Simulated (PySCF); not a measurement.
Structure problem from calculated spectra and properties.

Formula: C5H4ClN.

* Polarisability: 76.3 au [PBE0/def2-SVPD]
* 1H NMR: chemical shifts (computed TMS as zero) by class: 6.47 (1 H), 6.43 (1 H), 3.78 (1 H), 1.93 (1 H) ppm [GIAO PBE0/pcSseg-1]
* UV, first state: lowest singlet excitation: 5.68 eV (218 nm, f = 0.009) [TDDFT PBE0/def2-SVPD]
* 13C NMR: chemical shifts (computed TMS as zero) by class: 137.6 (1 C), 121.3 (1 C), 121.0 (1 C), 40.3 (1 C), 13.6 (1 C) ppm [GIAO PBE0/pcSseg-1]
* Dipole: 3.21 D [PBE0/def2-SVPD]
* Rotational structure: rotational constants A, B, C: 3.446, 1.471, 1.087 GHz [GFN2-xTB]
* UV, strongest line: among the 6 lowest singlet transitions: S3 at 6.79 eV (183 nm, f = 0.250) [TDDFT PBE0/def2-SVPD]
* Triplet: lowest triplet excitation (Tamm–Dancoff): 4.19 eV [TDA PBE0/def2-SVPD]

The electronic properties come from PySCF, for the isolated species, density fitting. Levels stand in brackets. Geometry: GFN2-xTB; no solvent, vibrations or thermal averaging. NMR classes are plain means over equivalent atoms (diastereotopic ones count apart unless rotation or inversion swaps them), as if these changed places fast.

Question: What is the compound? Reason from the data.

Answer: Numbering: `[CH2:1]=[C:2]1[C@@H:3]([Cl:4])[C@@H:5]1[C:6]#[N:7]`. Its formula, C5H4ClN, gives 4 degrees of unsaturation: 1 ring and 3 π bonds in the structure found. 5 carbons fall into 5 classes; from least to most shielded: fully substituted alkene carbon [C2] (137.6 ppm), nitrile carbon [C6] (121.3 ppm), terminal =CH2 carbon [C1] (121.0 ppm), sp3 C–Cl carbon [C3] (40.3 ppm), sp3 carbon next to a nitrile [C5] (13.6 ppm). Hydrogen classes from least to most shielded: 1 H on a terminal =CH2 carbon, C1 (6.47 ppm), 1 H on a terminal =CH2 carbon, C1 (6.43 ppm), 1 H on an sp3 C–Cl carbon, C3 (3.78 ppm), 1 H on an sp3 carbon next to a nitrile, C5 (1.93 ppm). S1 is mainly HOMO→LUMO (weight 0.82); the largest Löwdin shares of the orbital it empties are 0.45 on the alkyl chlorine, 0.14 on the fully substituted alkene carbon, 0.11 on the sp3 C–Cl carbon and 0.11 on the terminal =CH2 carbon, of the orbital it fills 0.26 on the terminal =CH2 carbon, 0.21 on the fully substituted alkene carbon, 0.17 on the alkyl chlorine and 0.10 on the sp3 C–Cl carbon. The optimised geometry has point group C1 and is an asymmetric top. Structure: `C=C1[C@@H](Cl)[C@@H]1C#N`. Computed isomers that give other values at the same levels: `Clc1ccccn1` (lowest singlet excitation: 5.11 eV (243 nm, f = 0.003)); `N#CC#CCCCl` (13C chemical shifts (computed TMS as zero) by class: 111.1 (1 C), 85.4 (1 C), 65.4 (1 C), 47.6 (1 C), 25.5 (1 C) ppm); `N#CC1=C(Cl)CC1` (rotational constant A: 3.011 GHz; this holds for the one conformer computed). The assignments are read from this structure; whether some other isomer fits the data as well wasn't checked. The mirror image fits equally.

Run times: 5 timed runs behind this (inputs of 11 atoms) took 13 to 24 s of wall time each (median 17 s), on one thread of Arm Neoverse V1 (where recorded). For example: PBE0/pcSseg-1 NMR shielding (2 runs), 13 to 17 s each; TDDFT PBE0/def2-SVPD (2 runs), 15 to 20 s each. This isn't a like-for-like benchmark. Some hosts were shared with other jobs.
